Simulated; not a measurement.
All-electron atom: the plutonium ion Pu4+ in [Rn] 5f4. Calculated with a radial shooting solver on a logarithmic mesh with Libxc functionals: scalar-relativistic Kohn-Sham, HCTH/407, spin-polarised, spherical densities, finite nucleus; open shells are filled with parallel spins first (spin-orbit coupling, left out, can overturn this in heavy ions); Fermi nuclear charge, rms radius 5.8948 fm.

Local quantities along the radius. ELF = 1/(1 + alpha^2) is the electron localisation function; alpha = (tau - tau_W)/tau_unif compares the Pauli kinetic energy density with that of the uniform gas (summed over spins). tau is taken from the large components.

```
   r/bohr * ELF (the largest magnitude, 1, reaches the edge; | marks zero)
0.0007228 |                                                      *
0.0009718 |                                                      *
 0.001317 |                                                      *
 0.001785 |                                                      *
 0.002419 |                                                      *
 0.003253 |                                                      *
 0.004408 |                                                      *
 0.005974 |                                                     *
 0.008032 |                                                  *
  0.01089 |                                         *
  0.01475 |                       *
  0.01999 |                  *
  0.02688 |                            *
  0.03643 |                                       *
  0.04937 |                                   *
  0.06638 |                    *
  0.08997 |                         *
   0.1219 |                                      *
   0.1652 |                       *
   0.2222 |                     *
   0.3011 |                                      *
   0.4081 |                          *
   0.5486 |                   *
   0.7435 |                                  *
    1.008 |                       *
    1.366 |                           *
    1.836 |                                  *
    2.488 |                 *
    3.373 |*
    4.534 *
```

On this mesh the ELF has minima near r = 0.020, 0.077, 0.19, 0.48, 1.2 bohr, which separate the shells, and maxima near 0.042 (0.74), 0.12 (0.70), 0.30 (0.71), 0.74 (0.65), 1.8 (0.63).

Self-consistent cycle (total energy in hartree, residual of the potential): 1: -29529.30188, 3e+01; 2: -29556.04877, 1e+01; 3: -29561.96244, 1e+00; 4: -29561.47642, 8e-01; 5: -29561.55343, 2e-01; 6: -29561.56555, 4e-02; 7: -29561.56632, 3e-03; 8: -29561.56633, 8e-04; 9: -29561.56634, 9e-05; 10: -29561.56634, 4e-05; 11: -29561.56634, 5e-06; 12: -29561.56634, 8e-07; 13: -29561.56634, 2e-07; 14: -29561.56634, 5e-08; 15: -29561.56634, 3e-08; 16: -29561.56634, 8e-09.

Time and hardware: the run behind this needed 0.49 s of wall time on one thread of Arm Neoverse N1. The host was shared with other jobs, which can slow a run.
